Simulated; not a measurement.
Results of a calculation; reference values are marked as such.
The terbium ion Tb29+, 36 electrons, occupied as [Ar] 3d8 4s2 4p6 5p2 (not the ground configuration). Code: a radial shooting solver on a logarithmic mesh with Libxc functionals. Model: scalar-relativistic Kohn-Sham, r2SCAN, spin-polarised, spherical densities, finite nucleus; open shells are filled with parallel spins first (spin-orbit coupling, left out, can overturn this in heavy ions); meta-GGA in the generalised Kohn-Sham scheme; Fermi nuclear charge, rms radius 5.06 fm.

Normalised radial functions P(r) = r R(r), r in bohr:

r,3d up,4s down
0.0007715,0.0000,0.1022
0.0009966,0.0000,0.1260
0.001298,0.0000,0.1555
0.001676,0.0001,0.1895
0.002165,0.0002,0.2290
0.00282,0.0004,0.2751
0.003642,0.0007,0.3236
0.004705,0.0014,0.3730
0.006127,0.0030,0.4193
0.007914,0.0059,0.4509
0.01022,0.0118,0.4568
0.01331,0.0237,0.4188
0.0172,0.0460,0.3206
0.02239,0.0893,0.1414
0.02892,0.1654,-0.1067
0.03736,0.2958,-0.3945
0.04865,0.5140,-0.6479
0.06284,0.8291,-0.7237
0.08118,1.2450,-0.5059
0.1057,1.7246,0.0506
0.1365,2.1141,0.7117
0.1764,2.2587,1.0641
0.2297,2.0172,0.6784
0.2967,1.4524,-0.3730
0.3832,0.7989,-1.4306
0.499,0.3044,-1.7218
0.6446,0.0768,-1.1749
0.8327,0.0110,-0.4717
1.084,0.0007,-0.0971
1.401,0.0000,-0.0098
1.809,0.0000,-0.0004
2.356,0.0000,0.0000

3d up: eigenvalue -2378.1 eV, 0 radial nodes, <r> = 0.209 bohr, 90 % of the charge inside 0.323 bohr. 4s down: eigenvalue -1321.6 eV, 3 radial nodes at r = 0.0261, 0.104, 0.274 bohr, <r> = 0.482 bohr, 90 % of the charge inside 0.682 bohr.

The run behind this took 0.16 s of wall time on one thread (processor not recorded).
